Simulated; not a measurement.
Cost and result up the ladder for the cluster B₃N₃ (6 atoms). Total charge 0; singlet. Geometry: PBE0-D4/def2-SVP.

```xyz
6

B    -0.7334   -0.5118   -0.5871
B     0.8971   -0.2714    0.3886
B    -0.5859   -0.6947    1.0465
N    -0.7394    0.6148    0.3716
N     0.5762   -0.1915   -1.1047
N     0.5854    1.0546   -0.1149
```

The program on 4 threads of Arm Neoverse V1 on a shared host. Times are rough, and most runs start from the orbitals of an earlier one. No level here is sound enough to serve as a yardstick. Binding counts from free atoms at the same level (B doublet, N quartet; other spins of the atoms weren't run), without zero-point energy or a counterpoise term.

Correlated methods freeze 6 core orbitals. Another isomer (singlet) lies 8.59 eV lower at PBE0-D4/def2-TZVP; other spin states weren't run for this one.

Correlated methods converge slowly with the basis.

| level | functions | wall time | binding energy per atom (eV) | remarks |
| --- | --- | --- | --- | --- |
| PBE-D4/def2-TZVP (with forces) | 186 | 1.4 s | 4.19 | restricted SCF unstable in HF |
| PBE0-D4/def2-TZVP | 186 | 1.5 s | 3.86 | restricted SCF unstable in HF |
| CAM-B3LYP-D4/def2-TZVP | 186 | 1.9 s | 3.69 | restricted SCF unstable in HF |
| r2SCAN-D4/def2-TZVP | 186 | 2.5 s | 3.80 | restricted SCF unstable in HF |
| B97M-V/def2-TZVP | 186 | 3.9 s | 3.83 | restricted SCF unstable in HF |
| CCSD(T)/def2-TZVPP | 186 | 32 s | 3.47 | large T1 (0.030), restricted SCF unstable |
